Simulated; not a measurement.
Question: These are the eigenvalues of the occupied orbitals of an atom or ion with whole-number occupations (hartree). All-electron calculation, non-relativistic Kohn-Sham, PBE, spin-polarised, spherical densities, point nucleus. Program: a radial shooting solver on a logarithmic mesh with Libxc functionals.

1s up: -3689.642
1s down: -3689.639
2s up: -705.4677
2s down: -705.3511
2p up: -684.8949
2p down: -684.8049
3s up: -235.5962
3s down: -235.5353
3p up: -225.8641
3p down: -225.8050
3d up: -207.8789
3d down: -207.7929
4s up: -108.2288
4s down: -108.0199
4p up: -103.7585
4p down: -103.5462
4d up: -95.71466
4d down: -95.49408

Which element is it, and in what charge state? The configuration may be excited. Open shells, if any, are filled with parallel spins first.

Answer: Z = 91, protactinium, charge +47: Pa47+ in [Kr] 4d8. The list shows which subshells hold electrons but not how many an open one holds; the 1s level, -3689.6 hartree, gives Z - s = 85.9 by -(Z - s)^2/2, which with screening narrows Z to a few neighbours, and the depths of the outer levels then fix element, charge and occupations together.

Timing: the calculation behind this needed 0.15 s on one thread (processor not recorded).
